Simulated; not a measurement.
Gas-phase electronic energies from the program, PBE0-D4/def2-TZVP geometries. CCSD(T)/CBS is the MP2 limit (def2-TZVPP, def2-QZVPP) plus CCSD(T) − MP2 in def2-TZVPP, frozen cores. Functionals use def2-TZVPP. B3LYP here is the variant with VWN-RPA as its local correlation; programs differ in this. Elements past krypton have def2 core potentials. For Sn outer-core shells are correlated without core-valence functions, which leaves a few kJ/mol of doubt a bond. Each species was taken in one conformer, which may not be the lowest.

Consider the redistribution: `C[B]([SiH3])[SnH3]` + `CC([SiH3])BCl` → `C[CH]([SiH3])[SnH3]` + `CB([SiH3])BCl`.

| level | ΔE (kJ/mol) | difference from CCSD(T)/CBS |
| --- | --- | --- |
| PBE-D4 | 39.3 | 0.5 |
| PBE0-D4 | 41.1 | 2.3 |
| B3LYP-D4 | 37.2 | -1.6 |
| ωB97M-V | 41.9 | 3.1 |
| B2PLYP | 38.6 | -0.2 |
| PBE | 39.7 | 0.9 |
| r2SCAN | 40.3 | 1.5 |
| PBE0 | 41.5 | 2.7 |
| B3LYP | 37.9 | -0.9 |
| MP2/def2-TZVPP | 40.7 | 1.9 |
| HF/def2-QZVPP | 37.9 | -0.9 |
| MP2/def2-QZVPP | 40.1 | 1.3 |
| SCS-MP2/def2-QZVPP | 37.9 | -0.9 |
| HF/CBS(def2) | 37.8 | -1.0 |
| MP2/CBS(def2) | 39.9 | 1.1 |
| CCSD/CBS(def2) | 38.9 | 0.1 |
| CCSD(T)/CBS | 38.8 | 0 |

Largest T1 diagnostic among the species: 0.014.

CCSD(T)/CBS has its own doubt, a few kJ/mol and more with outer-core shells, so smaller differences from it don't rank the levels.

Wall times of runs on species here: CCSD(T)/def2-TZVPP single point (4 runs), 4.2 s to 5.5 min each. They ran on 2 to 4 threads of various AMD EPYC, Arm Neoverse and Intel Xeon processors, plus one NVIDIA H100 GPU for one of the runs. Shared hosts and GPUs; development build.
